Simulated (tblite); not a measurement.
C11H20.
SMILES with atom numbers: `[CH3:1][CH2:2][C@H:3]1[CH2:4][CH2:5][CH2:6][C:7]12[CH2:8][CH2:9][CH2:10][CH2:11]2` (hydrogens: H12, H13, H14 on C1; H15, H16 on C2; H17 on C3; H18, H19 on C4; H20, H21 on C5; H22, H23 on C6; H24, H25 on C8; H26, H27 on C9; H28, H29 on C10; H30, H31 on C11)

Computed with GFN2-xTB (tblite), gas phase: L-BFGS steps from a force-field or distance-geometry start until the largest atomic force falls under 0.01 eV/Å.

Step 5: E = -919.5381 eV
```
atom  x, y, z in Å  |  force x, y, z in eV/Å
C1      3.0988    0.2542    1.4767    0.017  -0.001   0.002
C2      1.6009   -0.0100    1.3749   -0.042  -0.007  -0.015
C3      1.0495    0.2812   -0.0181   -0.018   0.025  -0.084
C4      1.5906   -0.6648   -1.0996    0.003  -0.052  -0.003
C5      0.5582   -0.6454   -2.2384   -0.024  -0.005  -0.010
C6     -0.6128    0.2017   -1.7242    0.010   0.011  -0.024
C7     -0.4832    0.2023   -0.1916    0.016   0.014  -0.056
C8     -1.1637   -1.0268    0.4254    0.082  -0.029  -0.019
C9     -2.6543   -0.6725    0.4799    0.026  -0.056   0.009
C10    -2.7233    0.8637    0.4611   -0.014   0.000  -0.015
C11    -1.2705    1.3452    0.4554    0.033   0.012   0.003
H12     3.6546   -0.4034    0.8164    0.020  -0.045  -0.058
H13     3.4421    0.0780    2.4927    0.008   0.000   0.049
H14     3.3351    1.2816    1.2121   -0.037   0.042  -0.017
H15     1.4121   -1.0528    1.6341   -0.003  -0.020   0.025
H16     1.0885    0.6217    2.1038   -0.038  -0.022   0.007
H17     1.3409    1.3024   -0.2871   -0.013   0.060   0.023
H18     1.6797   -1.6723   -0.6919    0.019  -0.010   0.030
H19     2.5765   -0.3578   -1.4480   -0.018   0.006   0.027
H20     0.2268   -1.6582   -2.4712    0.011   0.014  -0.001
H21     0.9751   -0.2208   -3.1533   -0.018  -0.019   0.049
H22    -0.5146    1.2242   -2.0951   -0.004   0.004   0.044
H23    -1.5716   -0.1816   -2.0675   -0.008  -0.019   0.052
H24    -0.9816   -1.9374   -0.1410    0.018  -0.001  -0.058
H25    -0.7891   -1.1827    1.4358    0.003   0.027   0.039
H26    -3.1178   -1.0871    1.3739   -0.019   0.003   0.018
H27    -3.1784   -1.0897   -0.3798   -0.013   0.006  -0.009
H28    -3.2692    1.2546    1.3182   -0.013   0.017   0.014
H29    -3.2338    1.2018   -0.4396   -0.014   0.047  -0.022
H30    -0.9240    1.4927    1.4792    0.016  -0.011   0.011
H31    -1.1535    2.2875   -0.0783    0.016   0.008  -0.012
```

Step 6: E = -919.5394 eV
```
atom  x, y, z in Å  |  force x, y, z in eV/Å
C1      3.0987    0.2541    1.4767    0.010  -0.004   0.000
C2      1.5993   -0.0110    1.3739    0.002   0.003   0.010
C3      1.0487    0.2808   -0.0195    0.002   0.025  -0.041
C4      1.5907   -0.6654   -1.0997    0.004  -0.046  -0.001
C5      0.5578   -0.6457   -2.2385   -0.009  -0.015  -0.008
C6     -0.6126    0.2011   -1.7239    0.001   0.013  -0.025
C7     -0.4830    0.2021   -0.1928    0.006   0.023  -0.017
C8     -1.1620   -1.0261    0.4247    0.040  -0.038  -0.009
C9     -2.6540   -0.6732    0.4794    0.022  -0.039   0.008
C10    -2.7241    0.8639    0.4607    0.008   0.004  -0.010
C11    -1.2697    1.3449    0.4549    0.013   0.021   0.011
H12     3.6544   -0.4042    0.8152    0.004  -0.018  -0.031
H13     3.4431    0.0781    2.4938   -0.012   0.006   0.004
H14     3.3339    1.2828    1.2116   -0.041   0.005  -0.008
H15     1.4119   -1.0545    1.6336   -0.006   0.003   0.021
H16     1.0870    0.6223    2.1025   -0.030  -0.043  -0.002
H17     1.3391    1.3026   -0.2856   -0.001   0.067   0.009
H18     1.6810   -1.6718   -0.6886    0.011  -0.008   0.011
H19     2.5767   -0.3578   -1.4470   -0.021   0.004   0.020
H20     0.2264   -1.6578   -2.4727    0.006  -0.001   0.006
H21     0.9748   -0.2221   -3.1532   -0.012  -0.005   0.039
H22    -0.5151    1.2243   -2.0914   -0.001   0.017   0.016
H23    -1.5719   -0.1821   -2.0639   -0.020  -0.022   0.031
H24    -0.9794   -1.9354   -0.1433    0.016  -0.014  -0.048
H25    -0.7869   -1.1808    1.4354   -0.006   0.019   0.027
H26    -3.1180   -1.0875    1.3740   -0.006   0.008   0.005
H27    -3.1794   -1.0908   -0.3802    0.003   0.013   0.005
H28    -3.2701    1.2555    1.3183    0.003   0.003  -0.004
H29    -3.2345    1.2042   -0.4400   -0.004   0.030  -0.006
H30    -0.9221    1.4915    1.4792    0.002  -0.010  -0.011
H31    -1.1526    2.2876   -0.0791    0.014  -0.001  -0.001
```

Step 7: E = -919.5401 eV
```
atom  x, y, z in Å  |  force x, y, z in eV/Å
C1      3.0989    0.2539    1.4766   -0.002  -0.006  -0.005
C2      1.5984   -0.0114    1.3734    0.023   0.004   0.011
C3      1.0485    0.2811   -0.0210    0.016   0.021   0.003
C4      1.5906   -0.6664   -1.0998   -0.002  -0.018   0.005
C5      0.5573   -0.6462   -2.2384    0.000  -0.017   0.002
C6     -0.6125    0.2011   -1.7242   -0.008   0.007  -0.010
C7     -0.4827    0.2024   -0.1939    0.002   0.016   0.012
C8     -1.1604   -1.0265    0.4242    0.005  -0.025  -0.003
C9     -2.6533   -0.6742    0.4793    0.015  -0.007   0.002
C10    -2.7243    0.8640    0.4603    0.019   0.002  -0.005
C11    -1.2692    1.3450    0.4548   -0.004   0.013   0.005
H12     3.6545   -0.4050    0.8140   -0.009   0.005  -0.007
H13     3.4433    0.0783    2.4946   -0.020   0.009  -0.025
H14     3.3325    1.2836    1.2112   -0.038  -0.019  -0.002
H15     1.4118   -1.0552    1.6339   -0.007   0.016   0.012
H16     1.0856    0.6218    2.1020   -0.023  -0.046  -0.007
H17     1.3382    1.3041   -0.2847    0.004   0.050   0.000
H18     1.6818   -1.6719   -0.6869    0.005  -0.009   0.004
H19     2.5764   -0.3578   -1.4461   -0.015   0.000   0.010
H20     0.2263   -1.6576   -2.4732   -0.002  -0.017   0.006
H21     0.9745   -0.2228   -3.1523   -0.001   0.006   0.018
H22    -0.5154    1.2247   -2.0895   -0.001   0.020  -0.004
H23    -1.5724   -0.1827   -2.0617   -0.021  -0.018   0.016
H24    -0.9781   -1.9349   -0.1454    0.020  -0.014  -0.033
H25    -0.7860   -1.1795    1.4359   -0.005   0.010   0.007
H26    -3.1183   -1.0875    1.3743    0.007   0.008  -0.004
H27    -3.1798   -1.0910   -0.3803    0.013   0.011   0.012
H28    -3.2705    1.2559    1.3184    0.014  -0.007  -0.016
H29    -3.2349    1.2059   -0.4404    0.007   0.014   0.008
H30    -0.9211    1.4908    1.4792   -0.002  -0.008  -0.017
H31    -1.1519    2.2877   -0.0794    0.012  -0.002   0.005
```

**Question.** Estimate the geometry and energy of step 8. (The exact step hangs on the optimiser's Hessian estimate; all steps are aligned on step 7, rigid shifts and turns removed.)

**Answer.** E = -919.5405 eV, largest force 0.042 eV/Å
```
atom  x, y, z in Å  |  force x, y, z in eV/Å
C1      3.0989    0.2537    1.4764   -0.012  -0.006  -0.009
C2      1.5983   -0.0116    1.3732    0.019   0.001   0.003
C3      1.0487    0.2818   -0.0217    0.017   0.016   0.024
C4      1.5904   -0.6672   -1.0999   -0.006   0.006   0.012
C5      0.5571   -0.6467   -2.2383    0.000  -0.012   0.010
C6     -0.6126    0.2012   -1.7246   -0.012   0.002   0.005
C7     -0.4825    0.2028   -0.1943    0.004   0.004   0.020
C8     -1.1593   -1.0271    0.4238   -0.008  -0.007  -0.003
C9     -2.6526   -0.6749    0.4793    0.010   0.014  -0.003
C10    -2.7240    0.8640    0.4600    0.019  -0.001  -0.002
C11    -1.2689    1.3453    0.4548   -0.007   0.002  -0.002
H12     3.6544   -0.4053    0.8132   -0.014   0.015   0.005
H13     3.4431    0.0785    2.4946   -0.017   0.007  -0.030
H14     3.3310    1.2837    1.2109   -0.031  -0.022  -0.002
H15     1.4116   -1.0553    1.6343   -0.006   0.015   0.003
H16     1.0844    0.6206    2.1017   -0.018  -0.038  -0.006
H17     1.3379    1.3059   -0.2842    0.006   0.026  -0.003
H18     1.6823   -1.6722   -0.6859    0.001  -0.007   0.003
H19     2.5760   -0.3577   -1.4455   -0.007  -0.003   0.002
H20     0.2262   -1.6579   -2.4734   -0.007  -0.022   0.005
H21     0.9743   -0.2230   -3.1515    0.005   0.009   0.005
H22    -0.5155    1.2253   -2.0886   -0.003   0.013  -0.013
H23    -1.5730   -0.1834   -2.0602   -0.015  -0.011   0.010
H24    -0.9771   -1.9350   -0.1471    0.021  -0.006  -0.018
H25    -0.7858   -1.1787    1.4363   -0.003   0.001  -0.008
H26    -3.1183   -1.0873    1.3745    0.013   0.007  -0.007
H27    -3.1797   -1.0909   -0.3802    0.015   0.007   0.011
H28    -3.2705    1.2561    1.3181    0.017  -0.011  -0.018
H29    -3.2349    1.2070   -0.4405    0.012   0.003   0.013
H30    -0.9207    1.4903    1.4790   -0.002  -0.005  -0.012
H31    -1.1513    2.2877   -0.0796    0.011   0.001   0.006
```

The energy changes by -0.0004 eV. The first-order estimate −F·Δx gives -0.0006 eV and the mean of the old and new forces, exact on a quadratic surface, -0.0004 eV. The step makes an angle of 43° with the force vector and moves no atom by more than 0.002 Å.

The cost below is that of the whole relaxation. On 2 threads, Intel Xeon 6975P-C (x86_64), on a shared host, this took 0.35 s wall, 0.71 s CPU.
